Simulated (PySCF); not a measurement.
Ga(H)2(F)(AsH3) (AsFGaH₅), SMILES [AsH3].[F][GaH2] (of its parts, which are bonded in the computed structure), neutral, multiplicity 1.

Geometry: B3LYP-D3(BJ)/def2-SVP. The structure was generated by enumeration; whether it is a known compound was not checked.

Two levels are set side by side: TDDFT-PBE/def2-SVPD (PySCF) and TDDFT-B3LYP/def2-SVPD (PySCF). Vertical, same geometry. The lowest singlet is HOMO→LUMO 98 % with PBE and HOMO→LUMO 95 % with the other functional; states are paired by order. Differences are taken from unrounded values.

```
quantity                               TDDFT-B3LYP  TDDFT-PBE  TDDFT-PBE minus TDDFT-B3LYP
-------------------------------------  -----------  ---------  ---------------------------
lowest singlet excitation (eV)                6.26       5.62                        -0.64
lowest triplet excitation (TDA) (eV)          5.93       5.38                        -0.55
first bright state (f over 0.05) (eV)         6.68       6.20                        -0.48
its oscillator strength                       0.13       0.11                        -0.02
```

A lower first singlet is the usual sign of a functional without exact exchange. Differences between two approximate levels are no errors against the true value.

Rough cost on one machine, each run with all the roots and properties that it gave: TDDFT-B3LYP against TDDFT-PBE about 4 times.
